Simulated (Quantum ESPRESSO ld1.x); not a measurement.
Results of a calculation; reference values are marked as such.
Fr1.8+, configuration [Xe] 4f13.2 5d10 6s2 6p6 (fractional occupations, a model configuration). Code: ld1.x of Quantum ESPRESSO 7.5. Model: Dirac Kohn-Sham, BLYP, spin-unpolarised, spherical densities, point nucleus; open shells are shared between the two j in proportion to 2j + 1.

Normalised radial functions P(r) = r R(r) (large component), r in bohr:

```
   r/bohr * 6p3/2 (the largest magnitude, 0.695, reaches the edge; | marks zero)
 0.001214                             *
   0.0019                             *
 0.002974                             *
 0.004655                             |*
 0.007285                             |*
   0.0114                             | *
  0.01785                             |   *
  0.02793                             |    *
  0.04372                             |    *
  0.06843                             *
   0.1071                      *      |
   0.1676                          *  |
   0.2624                             |        *
   0.4107                             |  *
   0.6428              *              |
    1.006                            *|
    1.562                             |                          *
    2.445                             |                         *
    3.827                             |        *
     5.99                             |*
```

6p3/2: eigenvalue -24.531 eV, 4 radial nodes at r = 0.0667, 0.188, 0.437, 1.02 bohr, <r> = 2.18 bohr, 90 % of the charge inside 3.16 bohr.

The calculation behind this needed 0.88 s of wall time on one thread of Intel Xeon at 2.6 GHz. The host was shared with other jobs, which can slow a run.
